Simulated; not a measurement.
Born–Oppenheimer molecular dynamics of Cl4H2Si (7 atoms, charge 0, multiplicity 1). It starts at the highest image of a converged band, a first-order saddle point between two minima.

Computed with RKS PBE-D4/def2-SVP.

```yaml
ensemble: NVE (velocity Verlet)
time_step: 0.5 fs
steps_asked: 200
starting_velocities_drawn_for: 300 K
seed: 3548
```

First frame:

```xyz
7
Properties=species:S:1:pos:R:3
Si -0.315 0.000 -0.039
H 0.100 0.000 1.610
Cl 1.785 0.000 -0.210
Cl -0.785 1.774 -0.970
Cl -0.785 -1.774 -0.970
Cl -2.410 0.000 1.167
H -0.847 0.000 1.734
```

What does the run give?

The run went to its last step.

| Property | Result |
| --- | --- |
| steps done | 200 |
| time covered | 100 fs |
| mean temperature over the second half | 2585 K |
| spread of the potential energy over the second half | 15.5 meV per atom |
| mean potential energy of the second half above the start | -210.9 meV per atom |

The conserved energy stayed within 0.035 meV per atom of its start (net change 0.0053 meV per atom), so the integration is sound. The system heated up, since it started high on the potential surface and ran downhill. A run of 0.1 ps of so small a system gives no equilibrium averages. The orbitals stay closed-shell, which can raise the energy where a bond breaks towards radicals; this wasn't checked here.

What happens to the structure?

The step under study would form Si1–Cl6, H2–H7 and break Si1–H2, Cl6–H7. These pairs go: Si1–Cl6 2.42 → 1.96 Å, H2–H7 0.96 → 0.76 Å, Si1–H2 1.70 → 7.81 Å, Cl6–H7 1.66 → 7.44 Å. In the last frame they stand as after the step (other bonds may differ from the relaxed reactants and products). It ends as Cl4Si + H2. Pairs count as bonded within 1.25 times the sum of covalent radii (0.12 Å more for H–H). The details hang on the random start.

How do temperature and energy run in time?


```csv
time (fs),T (K),potential energy less start (eV),conserved less start (meV/atom)
0.0,300,0.000,0.00
3.0,289,0.007,0.00
6.0,285,0.010,0.01
9.0,331,-0.020,0.02
12.0,448,-0.096,0.01
15.0,633,-0.215,0.01
18.0,852,-0.357,0.00
21.0,1079,-0.503,-0.01
24.0,1301,-0.647,0.00
27.0,1506,-0.780,0.00
30.0,1684,-0.894,-0.01
33.0,1814,-0.979,-0.02
36.0,1885,-1.025,-0.01
39.0,1902,-1.035,0.00
42.0,1892,-1.029,0.01
45.0,1917,-1.045,0.01
48.0,2036,-1.122,0.01
51.0,2263,-1.269,0.01
54.0,2539,-1.447,-0.01
57.0,2742,-1.579,-0.03
60.0,2801,-1.617,-0.03
63.0,2723,-1.566,-0.01
66.0,2596,-1.484,0.01
69.0,2533,-1.443,0.01
72.0,2564,-1.463,0.00
75.0,2650,-1.519,-0.01
78.0,2726,-1.568,-0.01
81.0,2751,-1.584,-0.01
84.0,2730,-1.570,-0.01
87.0,2667,-1.530,-0.01
90.0,2574,-1.470,0.00
93.0,2465,-1.399,0.00
96.0,2338,-1.317,0.00
99.0,2216,-1.238,0.00
```

The run took 4.3 min on 2 threads of Intel(R) Xeon(R) Platinum 8488C (Sapphire Rapids) (shared host), peak memory 0.17 GiB.
